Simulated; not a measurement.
Input: A basis named .json is the Basis Set Exchange file of that set.

Input:
```yaml
crystal:
  periodic: [false, false, false]
  atoms:
    - {symbol: Si, position_ang: [-0.96272697, 0.01639356, -0.05969868]}
    - {symbol: Cl, position_ang: [0.98761079, -0.01681728, 0.06124173]}
    - {symbol: H, position_ang: [-1.63462977, 1.31893689, -0.08644145]}
    - {symbol: H, position_ang: [-1.67657612, -1.26255284, -0.11888637]}
basis:
  gaussian:
    orbitals: cc-pV_Q+d_Z.json
hamiltonian:
  xc: pbe
total_charge: 1
magnetization: {spin_polarized: false}
correlation: {method: rpa, electrons: outside_noble_gas}
```

Which total energy does the run end on?

-749.91351 Eh (RPA@PBE/cc-pV(Q+d)Z). The basis has 188 functions.
